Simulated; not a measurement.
A set of 12 reactions (hydrogen abstraction), with CCSD(T)/CBS values in kJ/mol:

| reaction | ΔE |
| --- | --- |
| `C[O][GeH]([OH])[Cl]` + `F[C](F)F`• → `C[O][Ge]([OH])[Cl]`• + `FC(F)F` | -100.3 |
| `Cl[SiH](Cl)Cl` + Cl• → `Cl[Si](Cl)Cl`• + HCl | -40.7 |
| `O=NO` + F• → `[O]N=O`• + H–F | -234.7 |
| `[NH2][GaH][OH]` + `[SiH3]`• → `[NH2][Ga][OH]`• + SiH₄ | -28.4 |
| `[SiH3]N[SiH3]` + F• → `[SiH2]N[SiH3]`• + H–F | -191.3 |
| `C1CC1` + `[CH3]`• → `[CH]1CC1`• + CH₄ | 16.1 |
| `C1CC1` + F• → `[CH]1CC1`• + H–F | -107.6 |
| `CC(=O)O` + `[OH]`• → `[CH2]C(=O)O`• + H₂O | -83.4 |
| `[GeH3][SeH]` + F• → `[GeH3][Se]`• + H–F | -235.8 |
| `O=NO` + Cl• → `[O]N=O`• + HCl | -90.3 |
| `O=C=[N][SnH3]` + F• → `O=C=[N][SnH2]`• + H–F | -258.2 |
| `O[Si](O)(F)O[SiH3]` + Cl• → `O[Si](O)(F)O[SiH2]`• + HCl | -35.8 |

Calculated with an electronic-structure code (gas phase, PBE0-D4/def2-TZVP geometries, no zero-point term in ΔE). CCSD(T)/CBS adds triple-zeta CCSD(T) − MP2 to the extrapolated MP2 energy (def2 sets, frozen cores). Small cases extrapolate CCSD(T) itself. DFT in def2-TZVPP. No spin–orbit coupling; open shells (•) take unrestricted orbitals. Spin–orbit coupling would lower the free atoms: a little for Cl, F. def2 core potentials past Kr. Bonds to Ga, Ge, Se, Sn are less sure, by a few kJ/mol each and by 10 to 20 or more in all where they break to atoms, as the def2 sets lack core-valence functions. Scalar relativity is left out up to krypton. Each species was taken in one conformer, which may not be the lowest.

Question: Give the mean, mean absolute and largest difference (level minus CCSD(T)/CBS, kJ/mol) for: PBE-D4, PBE0-D4, ωB97X-V, ωB97M-V, B2PLYP, PBE, HF/def2-TZVPP, SCS-MP2/def2-TZVPP, CCSD(T)/def2-TZVPP, HF/def2-QZVPP, SCS-MP2/def2-QZVPP, HF/CBS(def2), MP2/CBS(def2), CCSD/CBS(def2). (An estimate is asked.)

Answer: Computed: 
```tsv
level	mean	mean absolute	largest
PBE-D4	-21.5	21.5	-38.9
PBE0-D4	-4.4	8.4	-22.2
ωB97X-V	4.7	7.8	16.1
ωB97M-V	1.7	6.5	13.6
B2PLYP	-2.4	6.0	-16.3
PBE	-22.2	22.2	-39.4
HF/def2-TZVPP	60.8	61.7	124.8
SCS-MP2/def2-TZVPP	3.7	6.2	13.2
CCSD(T)/def2-TZVPP	6.5	7.1	13.8
HF/def2-QZVPP	59.9	60.9	123.5
SCS-MP2/def2-QZVPP	-0.1	4.6	-9.3
HF/CBS(def2)	59.8	60.8	123.4
MP2/CBS(def2)	-16.1	16.7	-42.4
CCSD/CBS(def2)	6.3	6.3	17.7
```

The largest T1 diagnostic in the set is 0.024, for `[O]N=O`• (customary mark 0.045).

CCSD(T)/CBS is a level of theory with its own doubt, and the functionals carry their triple-zeta basis error, so these figures describe this set and don't rank the functionals.

Wall times of runs on species here (2 to 11 atoms): PBE-D4/def2-TZVPP single point (30 runs), 0.2 to 17 s each on 2 to 4 threads; B97M-V/def2-TZVPP single point (28 runs), 0.45 to 62 s each on 2 to 4 threads; wB97M-V/def2-TZVPP single point (30 runs), 0.55 to 59 s each on 2 to 4 threads; CCSD(T)/def2-QZVPP single point (14 runs), 0.75 to 44 s each on 2 to 4 threads, plus one NVIDIA H100 GPU for 4 of the runs; MP2/def2-QZVPP single point (16 runs), 3.7 to 45 s each on 2 to 4 threads, plus one NVIDIA H100 GPU for 2 of the runs; PBE0-D4/def2-TZVP vibrational analysis (27 runs), 0.8 s to 3.5 min each on 2 to 4 threads. They ran on various AMD EPYC, Arm Neoverse and Intel Xeon processors (where recorded). Some hosts and some GPUs were shared with other jobs. The program was a development build.
